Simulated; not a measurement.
Two isomers of CH7BSi2: A = `C[SiH]1B[SiH2]1`, B = `BC1[SiH2][SiH2]1`.

Gas-phase electronic energies from the program, PBE0-D4/def2-TZVP geometries. CBS: MP2 limit from def2 TZ/QZ plus the TZ coupled-cluster correction, frozen cores. Functionals use def2-TZVPP. B3LYP here is the variant with VWN-RPA as its local correlation; programs differ in this.

A:

```xyz
11

C    -0.3062   -0.7463   -1.5573
Si   -0.8888    0.4183   -0.2183
B     0.1196    1.5516    0.8920
Si    1.1721    0.1195    1.4768
H    -0.6748   -1.7612   -1.3938
H    -0.7141   -0.3986   -2.5120
H     0.7804   -0.7670   -1.6364
H    -2.3795    0.3770   -0.1625
H    -0.3692    2.3386    1.6412
H     1.7198   -0.9355    0.5862
H     1.5407   -0.1963    2.8841
```

B:

Z-matrix (Å, degrees):
```
C
Si 1 1.878
Si 1 1.972 2 71.0
B 1 1.509 2 120.7 3 -84.6
H 1 1.089 2 119.6 3 106.3
H 2 1.480 1 115.6 3 -107.7
H 2 1.478 1 117.1 3 113.4
H 3 1.479 1 116.4 2 -115.9
H 3 1.481 1 111.8 2 112.6
H 4 1.198 1 121.1 2 -175.2
H 4 1.203 1 120.1 2 7.5
```

Which is lower in electronic energy at CCSD(T)/CBS, and by how much? (An estimate is asked.)

The calculation gave: B, by 48.2 kJ/mol.

Give E(B) − E(A) in kJ/mol with r2SCAN-D4, PBE0-D4, B2PLYP, BLYP-D4, CCSD/def2-TZVPP, MP2/def2-TZVPP, B3LYP. (Best estimate.)

The calculation gave: r2SCAN-D4 -43.3, PBE0-D4 -43.0, B2PLYP -46.1, BLYP-D4 -35.6, CCSD/def2-TZVPP -52.2, MP2/def2-TZVPP -49.6, B3LYP -42.6. None reverses the order clearly.

Does the order hold for the free energy at 298.15 K (harmonic terms from PBE0-D4)? (An estimate is asked.)

The calculation gave: Yes: G(B) − G(A) = -52.9 kJ/mol.

Largest T1 diagnostic: 0.014.

At CCSD(T), def2-SVP lies +7.3 kJ/mol from the extrapolated value and def2-TZVPP +2.6 kJ/mol. Leaving LDA and LC-ωPBE aside and taking each functional with its dispersion term where it has one, the values, not all of them listed here, spread over 30.5 kJ/mol, from ωB97X-V to PBE-D4.

Wall times of runs on species here (11 atoms): BLYP-D4/def2-TZVPP single point (2 runs), 3.5 to 3.6 s each; PBE-D4/def2-TZVPP single point (2 runs), 3.9 to 4.4 s each; PBE0-D4/def2-TZVPP single point (2 runs), 4.5 to 6.5 s each; r2SCAN-D4/def2-TZVPP single point (2 runs), 7.5 to 8 s each; PBE0-D4/def2-TZVP relaxation (2 runs), 47 to 51 s each; CCSD(T)/def2-TZVPP single point (2 runs), 7.1 to 9.5 min each. They ran on 2 threads of Arm Neoverse V1 or Arm Neoverse V2. The hosts were shared, and the program was a development build.
